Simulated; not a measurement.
Results of a calculation; reference values are marked as such.
Ta, 73 electrons, occupied as [Kr] 4d10 4f14 5s2 5p5.75 5d3 6s2 7s0.25 (fractional occupations, a model configuration). Level of theory: scalar-relativistic Kohn-Sham, LDA (Slater exchange, Perdew-Wang correlation), spin-polarised, spherical densities, finite nucleus; open shells are filled with parallel spins first (spin-orbit coupling, left out, can overturn this in heavy ions); Fermi nuclear charge, rms radius 5.3507 fm (a radial shooting solver on a logarithmic mesh with Libxc functionals).

Unscreened Slater integrals over Kohn-Sham orbitals (hartree). They are taken over the spin-up orbitals.

| integral | value |
|---|---|
| F0(7s,7s) | 0.084220 |
| F0(7s,5d) | 0.11005 |
| G2(7s,5d) | 0.0038340 |
| F0(7s,6s) | 0.10779 |
| G0(7s,6s) | 0.0035533 |
| F0(7s,4f) | 0.11294 |
| G3(7s,4f) | 0.00069724 |
| F0(5d,5d) | 0.43148 |
| F2(5d,5d) | 0.21607 |
| F4(5d,5d) | 0.13984 |
| F0(5d,6s) | 0.33096 |
| G2(5d,6s) | 0.10275 |
| F0(5d,4f) | 0.57173 |
| F2(5d,4f) | 0.12225 |
| F4(5d,4f) | 0.056412 |
| G1(5d,4f) | 0.049673 |
| G3(5d,4f) | 0.041355 |
| G5(5d,4f) | 0.031739 |
| F0(6s,6s) | 0.28812 |
| F0(6s,4f) | 0.37938 |
| G3(6s,4f) | 0.011286 |
| F0(4f,4f) | 1.4479 |
| F2(4f,4f) | 0.69178 |
| F4(4f,4f) | 0.43477 |
| F6(4f,4f) | 0.31300 |

Derived for the open shells (J is the average intra-shell exchange parameter used in DFT+U). 5d: Racah B = F2/49 - 5 F4/441 = 0.002824 hartree, C = 35 F4/441 = 0.01110 hartree, C/B = 3.93, F4/F2 = 0.647, J = (F2 + F4)/14 = 0.02542 hartree.

The run behind this took 0.26 s on one thread (processor not recorded).
